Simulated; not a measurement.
Results of a calculation; reference values are marked as such.
Task: Isoelectronic series with 60 electrons, each ion in its NIST ground configuration. Code: a radial shooting solver on a logarithmic mesh with Libxc functionals. Model: scalar-relativistic Kohn-Sham, r2SCAN, spin-unpolarised, spherical densities, finite nucleus; meta-GGA in the generalised Kohn-Sham scheme; Fermi nuclear charge, rms radius of each element as measured or else 0.836 A^(1/3) + 0.57 fm. Total energies (hartree) and orbital eigenvalues (hartree) (* marks an orbital that is empty in some or all of the ions):

ion            configuration  E (hartree)         4f        5p*
Nd              [Xe] 4f4 6s2   -9624.5185   -0.05347   -0.84390
Tb5+   [Kr] 4d10 4f7 5s2 5p5  -11703.2378   -2.59617   -3.08158
Yb10+     [Kr] 4d10 4f12 5s2  -14028.9258   -6.36531   -6.45650
Re15+     [Kr] 4d10 4f12 5s2  -16613.6910  -12.90100  -11.40871
Hg20+     [Kr] 4d10 4f13 5s1  -19465.2837  -20.75531  -17.34325
Th30+         [Kr] 4d10 4f14  -26028.5271  -41.52892  -32.66748
Am35+         [Kr] 4d10 4f14  -29773.7356  -54.57984  -42.15990
Fm40+         [Kr] 4d10 4f14  -33860.6927  -69.23359  -52.82924

Estimate the row of At25+ ([Kr] 4d10 4f14).

Result: E (hartree) -22599.5350; 4f -30.09665; 5p* -24.33537.

Time and hardware: 9 timed runs behind this took 0.08 to 0.14 s of wall time each (median 0.08 s), on one thread (processor not recorded).
